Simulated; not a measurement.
Start from `N=C([SiH3])[TeH]` and change one atom or group to get `N=C(O)[SiH3]`.

PBE0-D4/def2-TZVP geometries, multiplicity 1. Each molecule was computed in one conformer, which needn't be the lowest.

Elements past krypton have def2 core potentials.

```csv
property,`N=C([SiH3])[TeH]`
size of the dipole moment (PBE/def2-TZVPP) / D,1.72
size of the dipole moment (B3LYP/def2-TZVPP) / D,1.85
HOMO energy (ωB97M-V/def2-TZVPP) / eV,-8.54
HOMO energy (PBE/def2-TZVPP) / eV,-5.51
HOMO energy (B3LYP/def2-TZVPP) / eV,-6.28
LUMO energy (PBE0/def2-TZVPP) / eV,-1.13
```

(1) Give the same properties after the change, and the shifts. (Estimate.)

Results:

(1) Computed: 
| property | `N=C(O)[SiH3]` | shift |
| --- | --- | --- |
| size of the dipole moment (PBE/def2-TZVPP) / D | 0.80 | -0.92 |
| size of the dipole moment (B3LYP/def2-TZVPP) / D | 0.97 | -0.88 |
| HOMO energy (ωB97M-V/def2-TZVPP) / eV | -10.21 | -1.67 |
| HOMO energy (PBE/def2-TZVPP) / eV | -6.43 | -0.92 |
| HOMO energy (B3LYP/def2-TZVPP) / eV | -7.65 | -1.37 |
| LUMO energy (PBE0/def2-TZVPP) / eV | -0.41 | 0.72 |

With PBE0 the HOMO falls by 1.38 eV and the LUMO rises by 0.72 eV, so the gap widens by about 2.10 eV. PBE moves the HOMO by -0.92 eV and ωB97M-V by -1.67 eV. Dipoles are sizes alone; their direction can turn.

B3LYP here is the variant with VWN-RPA as its local correlation; programs differ in this.

Spin–orbit coupling is left out; it splits and shifts lone-pair levels of the heavy atoms by tenths of an eV.

Positive LUMOs are unbound, so they and the gaps depend on the basis.

Wall-clock times of runs on species here (9 atoms): PBE0-D4/def2-TZVPP single point (2 runs), 2 to 2.8 s each on 2 to 4 threads; B97M-V/def2-TZVPP single point, 3.7 s on 2 threads; wB97M-V/def2-TZVPP single point (2 runs), 6 to 11 s each on 2 to 4 threads; PBE0-D4/def2-TZVP relaxation (2 runs), 15 to 38 s each on 2 to 4 threads; PBE0-D4/def2-TZVP vibrational analysis, 68 s on 2 threads. They ran on Arm Neoverse V1 or Intel Xeon 6975P-C. The hosts were shared, and the program was a development build.
